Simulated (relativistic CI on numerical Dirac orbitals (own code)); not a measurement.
# Ra19+: q coefficients and field-shift factors

Method of calculation: Dirac-Coulomb-Breit CI, separate exchange-only KLI orbitals for each configuration, derivatives by finite differences, unscaled Slater integrals, QED left out (own radial code, finite nucleus).

Configuration list (outside the closed core [Kr] 4d10 4f14): 5s²5p⁶5d, 5s²5p⁶5f, 5s²5p⁵5d², 5s²5p⁶6s, 5s5p⁶5d², 5s²5p⁵5d5f, 5s²5p⁶6p. Double excitations out of closed p, d and f shells are left out; levels of such configurations are missing from the list, as are those of other unlisted configurations, and high levels can miss mixing partners.

With x = (α/α₀)² − 1 an excitation energy changes as ω = ω₀ + qx; K = 2q/ω₀ is the relative enhancement. Terms are leading LS components, so labels can repeat. The field-shift factor is F = δν/δ⟨r²⟩ for the transition from the lowest level.

Lowest level 5s²5p⁶5d ²D3/2.

| Level | ω₀ (cm⁻¹) | q (cm⁻¹) | K | F (GHz/fm²) |
| --- | --- | --- | --- | --- |
| 5s²5p⁶5d ²D5/2 | 61793 | 61560 | 1.99 | 5.49 |
| 5s²5p⁵5d² ⁴D°1/2 | 679974 | 35820 | 0.105 | 24.7 |
| 5s²5p⁵5d² ⁴D°3/2 | 681376 | 30110 | 0.0884 | 24.8 |
| 5s²5p⁵5d² ⁴F°5/2 | 696558 | 31820 | 0.0914 | 25.3 |
| 5s²5p⁵5d² ⁴G°7/2 | 706794 | 29000 | 0.0821 | 25 |
| 5s²5p⁵5d² ⁴D°5/2 | 733334 | 86520 | 0.236 | 29.8 |
| 5s²5p⁵5d² ⁴P°3/2 | 734207 | 38470 | 0.105 | 25.3 |
| 5s²5p⁵5d² ⁴D°7/2 | 747604 | 91890 | 0.246 | 30.3 |
| 5s²5p⁵5d² ⁴G°9/2 | 748646 | 88410 | 0.236 | 30.4 |
| 5s²5p⁵5d² ²D°3/2 | 756899 | 90200 | 0.238 | 29.6 |
| 5s²5p⁵5d² ⁴P°5/2 | 758807 | 90980 | 0.24 | 30.4 |
| 5s²5p⁵5d² ⁴G°11/2 | 765180 | 94170 | 0.246 | 31.4 |
| 5s²5p⁵5d² ²G°7/2 | 770278 | 88090 | 0.229 | 30.5 |
| 5s²5p⁵5d² ⁴P°1/2 | 777537 | 91120 | 0.234 | 29.5 |
| 5s²5p⁵5d² ²F°7/2 | 787824 | 91090 | 0.231 | 31.2 |
| 5s²5p⁵5d² ²D°5/2 | 790737 | 91010 | 0.23 | 31.1 |
| 5s²5p⁵5d² ²D°3/2 | 795661 | 90160 | 0.227 | 30.5 |
| 5s²5p⁵5d² ²G°9/2 | 798609 | 96770 | 0.242 | 31.6 |
| 5s²5p⁵5d² ²H°11/2 | 815028 | 141600 | 0.348 | 35.7 |
| 5s²5p⁶6s ²S1/2 | 816190 | -240500 | -0.589 | 783 |
| 5s²5p⁵5d² ²F°5/2 | 821094 | 119700 | 0.292 | 33.6 |
| 5s²5p⁵5d² ²D°5/2 | 823080 | 113000 | 0.275 | 33.6 |
| 5s²5p⁵5d² ²F°7/2 | 826866 | 140200 | 0.339 | 35.6 |

At this charge energies of transitions that change n are usually good to better than 1 %, and those within a shell (Δn = 0) to a few per cent.
